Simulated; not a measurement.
Geometry (Å), basis def2-TZVPPD:
```xyz
2

Te     0.00000     0.00000    -0.55242
Cl     0.00000     0.00000     1.68975
```

Output of a run of the program:

```
WARN dft: RAYON_NUM_THREADS=1 ignored (pool sized by the plan → 1); use --threads N
Functional definition: HF
integrals: 0.23 GiB planned
835 factors; integrals over basis functions are off by at most 1.0e-3 eV
mean field: 0.34 GiB planned
mean field evaluation 1: about -19738.2989 eV, gradient 3.3e1 eV
mean field evaluation 2: about -19738.3141 eV, gradient 3.3e1 eV
mean field evaluation 4: about -19744.8740 eV, gradient 3.8e0 eV
mean field evaluation 8: about -19745.0404 eV, gradient 2.6e-1 eV
mean field evaluation 16: about -19745.2448 eV, gradient 2.0e0 eV
mean field evaluation 32: about -19745.3436 eV, gradient 3.9e-1 eV
mean field evaluation 64: about -19745.0338 eV, gradient 2.2e-1 eV
mean field evaluation 96: about -19745.2693 eV, gradient 2.1e0 eV
mean field evaluation 128: about -19745.0746 eV, gradient 1.9e0 eV
mean field evaluation 160: about -19740.4484 eV, gradient 1.6e0 eV
mean field evaluation 192: about -19745.3523 eV, gradient 2.3e-1 eV
mean field evaluation 224: about -19745.0240 eV, gradient 1.4e-4 eV
mean field evaluation 256: about -19745.0369 eV, gradient 3.1e0 eV
mean field evaluation 288: about -19745.3162 eV, gradient 9.9e-1 eV
mean field evaluation 320: about -19745.0182 eV, gradient 5.0e-1 eV
mean field evaluation 352: about -19744.9475 eV, gradient 1.7e0 eV
mean field evaluation 384: about -19745.3549 eV, gradient 1.2e-4 eV
mean field evaluation 416: about -19744.1711 eV, gradient 9.5e-4 eV
mean field evaluation 448: about -19745.0240 eV, gradient 5.7e-4 eV
mean field evaluation 480: about -19740.7511 eV, gradient 1.7e1 eV
mean field evaluation 512: about -19745.1773 eV, gradient 3.1e0 eV
mean field evaluation 544: about -19744.9932 eV, gradient 2.9e-3 eV
mean field evaluation 576: about -19744.2791 eV, gradient 1.5e0 eV
mean field evaluation 608: about -19741.7008 eV, gradient 8.8e0 eV
mean field evaluation 640: about -19742.3222 eV, gradient 4.7e-1 eV
mean field evaluation 672: about -19744.1711 eV, gradient 5.7e-3 eV
mean field evaluation 704: about -19745.3549 eV, gradient 5.7e-3 eV
mean field evaluation 736: about -19744.7258 eV, gradient 3.8e0 eV
mean field evaluation 768: about -19745.1850 eV, gradient 3.0e0 eV
mean field evaluation 800: about -19745.2186 eV, gradient 7.6e-1 eV
mean field -19745.35485796 eV, -725.6284071478 hartree, gradient 7.9e-6 eV, S^2 1.490482; 13 other end points of the search recorded, 0 dependent functions left out
determinant -19745.35485796 eV, -725.6284071478 hartree, with singles and doubles -19753.23573368 eV, -725.9180239886 hartree
determinant -19745.02396226 eV, -725.6162469550 hartree, with singles and doubles -19753.19619713 eV, -725.9165710471 hartree
determinant -19744.17110994 eV, -725.5849052103 hartree, with singles and doubles -19751.25364881 eV, -725.8451837133 hartree
determinant -19742.54979649 eV, -725.5253230400 hartree, with singles and doubles -19749.82116619 eV, -725.7925409478 hartree
determinant -19742.44583077 eV, -725.5215023702 hartree, with singles and doubles -19750.18119902 eV, -725.8057719104 hartree
determinant -19742.33082526 eV, -725.5172759958 hartree, with singles and doubles -19749.72703343 eV, -725.7890816329 hartree
determinant -19745.35485796 eV, -725.6284071478 hartree, with singles and doubles -19753.29278099 eV, -725.9201204385 hartree
determinant -19745.02396226 eV, -725.6162469550 hartree, with singles and doubles -19753.25240999 eV, -725.9186368317 hartree
determinant -19744.99320935 eV, -725.6151168064 hartree, with singles and doubles -19753.31217507 eV, -725.9208331581 hartree
14 core orbitals not correlated
reference -19745.35485796 eV, -725.6284071478 hartree; 6, 5 occupied and 90, 91 virtual orbitals, 835 factors
second order -6.54494444 eV of doubles, -0.00000000 eV of singles
coupled cluster: 0.53 GiB planned
cycle   1  -7.93792115 eV  change    1.9e-6 eV  update   3.7e-6
coupled cluster: 0.53 GiB planned
perturbative correction -0.48247699 eV, -0.0177307022 hartree
Total energy: -19753.77525609 eV, -725.9378510717 hartree
```

Problem. Write an input that produces this run.

Solution. One answer among several that fit: 
```yaml
crystal:
  periodic: [false, false, false]
  atoms:
    - {symbol: Te, position_ang: [-0.00000000, -0.00000000, -0.55241785]}
    - {symbol: Cl, position_ang: [0.00000000, 0.00000000, 1.68974872]}
basis:
  gaussian:
    orbitals: def2-TZVPPD.json
total_charge: 2
magnetization: {spin_polarized: true, initial_magnetization: 1}
correlation: {method: ccsd_t, electrons: outside_noble_gas}
``` A basis named .json is the Basis Set Exchange file of that set.

The determinant is spin-contaminated: <S^2> is 1.49 against 0.75 for a pure state.

Keys are those of the program.
